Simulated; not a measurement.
Results of a calculation; reference values are marked as such.
Species: Lu III. Configuration: [Xe] 4f14 5f1 (not the ground configuration).

Code: a radial shooting solver on a logarithmic mesh with Libxc functionals. Model: scalar-relativistic Kohn-Sham, PBEsol, spin-polarised, spherical densities, point nucleus; open shells are filled with parallel spins first (spin-orbit coupling, left out, can overturn this in heavy ions).

Energy parts (eV):
part                      energy
total                 -396134.83
kinetic                432881.44
electron-nucleus      -974924.41
Hartree                153938.78
exchange-correlation    -8030.64

Orbitals (lengths in bohr, moments of r in powers of bohr; <r^-3> diverges for s and p1/2; r(max) is where P^2 peaks):
| orbital | occ. | eigenvalue (eV) | <r^-3> | r(max) |
|---|---|---|---|---|
| 1s up | 1 | -63243.78 | - | 0.01213 |
| 1s down | 1 | -63243.78 | - | 0.01213 |
| 2s up | 1 | -10783.59 | - | 0.06932 |
| 2s down | 1 | -10783.59 | - | 0.06932 |
| 2p up | 3 | -9489.816 | 16850 | 0.05661 |
| 2p down | 3 | -9489.816 | 16850 | 0.05661 |
| 3s up | 1 | -2459.932 | - | 0.1958 |
| 3s down | 1 | -2459.930 | - | 0.1958 |
| 3p up | 3 | -2071.769 | 3697 | 0.1932 |
| 3p down | 3 | -2071.768 | 3697 | 0.1932 |
| 3d up | 5 | -1605.791 | 483.4 | 0.1574 |
| 3d down | 5 | -1605.790 | 483.4 | 0.1574 |
| 4s up | 1 | -506.4300 | - | 0.4461 |
| 4s down | 1 | -506.4275 | - | 0.4461 |
| 4p up | 3 | -379.0827 | 843.6 | 0.4672 |
| 4p down | 3 | -379.0804 | 843.6 | 0.4672 |
| 4d up | 5 | -213.0604 | 93.11 | 0.4809 |
| 4d down | 5 | -213.0584 | 93.11 | 0.4809 |
| 4f up | 7 | -30.9361 | 13.94 | 0.4686 |
| 4f down | 7 | -30.9320 | 13.95 | 0.4686 |
| 5s up | 1 | -82.4540 | - | 1.042 |
| 5s down | 1 | -82.4469 | - | 1.042 |
| 5p up | 3 | -52.7165 | 109.6 | 1.191 |
| 5p down | 3 | -52.6930 | 109.7 | 1.191 |
| 5d up | 0 | -19.9247 | 5.533 | 1.657 |
| 5d down | 0 | -19.8437 | 5.579 | 1.654 |
| 5f up | 1 | -6.4234 | 0.08464 | 5.235 |
| 6s up | 0 | -19.7077 | - | 2.654 |
| 6s down | 0 | -19.5400 | - | 2.654 |

The highest occupied level is 5f up at -6.423 eV. The configuration is held as typed, so some empty levels lie below it. The density falls to 0.001 e/bohr^3 at r = 3.51 bohr. Spin moment in Bohr magnetons: 1. Summed over all electrons, <r^2> = 68.30 bohr^2, which gives a Langevin (diamagnetic) susceptibility term of -54.1 x 10^-6 cm^3/mol.

The run behind this needed 0.47 s (wall time) on one thread (processor not recorded).
